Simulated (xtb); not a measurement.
C4H10B, SMILES CC[B]CC (connectivity only; charge and spin as stated), charge +1, multiplicity 1. All values are semi-empirical tight-binding results from xtb (GFN2-xTB unless named), good for trends rather than for accurate numbers. The structure is a stationary point at GFN2-xTB. The multiplicity is an assumed one; no other spin state was optimised. The isomer is the one that the SMILES or the coordinates give; other isomers of the formula were not compared. Other conformers were not sampled.

Optimised geometry:

```xyz
15

C     -0.3188     2.5618     0.0673
C      0.6329     1.3362    -0.0565
B      0.0000     0.0000    -0.0610
C     -0.6329    -1.3362    -0.0565
C      0.3188    -2.5618     0.0673
H     -0.8833     2.5208     0.9934
H      0.2749     3.4704     0.0625
H     -1.0136     2.5967    -0.7658
H      1.2301     1.4788    -0.9695
H      1.3599     1.4056     0.7670
H     -1.2301    -1.4788    -0.9695
H     -1.3599    -1.4056     0.7670
H     -0.2749    -3.4704     0.0625
H      0.8833    -2.5208     0.9934
H      1.0136    -2.5967    -0.7658
```
Charge +1, spin multiplicity 1.

```
Quantity                                         Value
--------------------------------------  --------------
point group as xtb finds it                         C2
orbital gap                                    3.38 eV
zero-point energy                        80.7 kcal/mol
G − E(el) at 298.15 K (modified RRHO)    61.0 kcal/mol
static polarisability (D4 model)            59.8 bohr³
solvation energy, GFN2-xTB/ALPB(water)  -53.8 kcal/mol
solvation energy, GFN2-xTB/ALPB(dmso)   -51.4 kcal/mol
```

Computed IR lines (harmonic; lines under 4 % of the strongest left out, lines within 3 cm⁻¹ merged):
ν (cm⁻¹): 487 (w), 689 (m), 707 (w), 973 (w), 994 (m), 1168 (w), 1308 (w), 1397 (w), 1460 (s), 1473 (w), 1487 (vs), 2893 (w) (against the strongest line: vs over 80 %, s over 45 %, m over 15 %, w over 4 %, vw less)

Computed atomic charges and the Wiberg bond orders between heavy atoms:
charges (e) C1 -0.11, C2 -0.14, B3 0.36, C4 -0.14, C5 -0.11, H6 0.08, H7 0.10, H8 0.08, H9 0.16, H10 0.16, H11 0.16, H12 0.16, H13 0.10, H14 0.08, H15 0.08. Bond orders C1–C2 0.92, C2–B3 1.31, B3–C4 1.31, C4–C5 0.92.
